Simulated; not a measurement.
Species: Si. Configuration: [He] 2s2 2p4 3s2 3p2 4s2 (not the ground configuration).

Method: scalar-relativistic Kohn-Sham, LDA (Slater exchange, Perdew-Wang correlation), spin-polarised, spherical densities, point nucleus; open shells are filled with parallel spins first; computed with a radial shooting solver on a logarithmic mesh with Libxc functionals.

Energy parts (eV):
| part | energy |
|---|---|
| total | -7627.042 |
| kinetic | 7641.005 |
| electron-nucleus | -17812.172 |
| Hartree | 3030.415 |
| exchange-correlation | -486.290 |

Orbitals (lengths in bohr, moments of r in powers of bohr; <r^-3> diverges for s and p1/2; r(90%) holds 90 % of the orbital's charge):
orbital  occ.  eigenvalue (eV)  r(90%)  <r^-3>
1s up       1        -1852.081   0.199       -
1s down     1        -1847.475   0.199       -
2s up       1        -190.2207   0.842       -
2s down     1        -182.8610   0.850       -
2p up       3        -150.2233   0.814   56.46
2p down     1        -141.8592   0.828   55.09
3s up       1         -25.7412    2.54       -
3s down     1         -22.8629    2.62       -
3p up       2         -16.5939    2.85   6.090
3p down     0         -13.9374    3.02   5.638
4s up       1          -3.2093    7.30       -
4s down     1          -2.8965    7.69       -

The highest occupied level is 4s down at -2.896 eV. The configuration is held as typed, so some empty levels lie below it. Summed over all electrons, <r^2> = 76.18 bohr^2, which gives a Langevin (diamagnetic) susceptibility term of -60.3 x 10^-6 cm^3/mol.

Run time: the run behind this took 0.1 s on one thread (processor not recorded).
